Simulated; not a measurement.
Xe I, 54 electrons, occupied as [Kr] 4d8 5s2 5p6 5d2 (not the ground configuration). All-electron calculation, Dirac Kohn-Sham, PBEsol, spin-unpolarised, spherical densities, point nucleus; open shells are shared between the two j in proportion to 2j + 1. Program: a radial shooting solver on a logarithmic mesh with Libxc functionals.

Normalised radial functions P(r) = r R(r) (large component), r in bohr:

| r | 5p1/2 |
|---|---|
| 0.0009264 | 0.0013 |
| 0.001485 | 0.0022 |
| 0.002362 | 0.0042 |
| 0.003787 | 0.0081 |
| 0.006023 | 0.0160 |
| 0.009656 | 0.0322 |
| 0.01548 | 0.0628 |
| 0.02462 | 0.1121 |
| 0.03947 | 0.1715 |
| 0.06328 | 0.1854 |
| 0.1006 | 0.0574 |
| 0.1613 | -0.2033 |
| 0.2566 | -0.2379 |
| 0.4114 | 0.2118 |
| 0.6595 | 0.3805 |
| 1.049 | -0.3242 |
| 1.682 | -0.8292 |
| 2.696 | -0.4961 |
| 4.288 | -0.1107 |
| 6.874 | -0.0073 |
| 10.93 | -0.0001 |
| 17.53 | 0.0000 |

5p1/2: eigenvalue -17.286 eV, 3 radial nodes at r = 0.113, 0.341, 0.880 bohr, <r> = 1.95 bohr, 90 % of the charge inside 2.87 bohr.

Cost: the calculation behind this took 0.18 s of wall time on one thread of Arm Neoverse V2. The host was shared, so the time is rough.
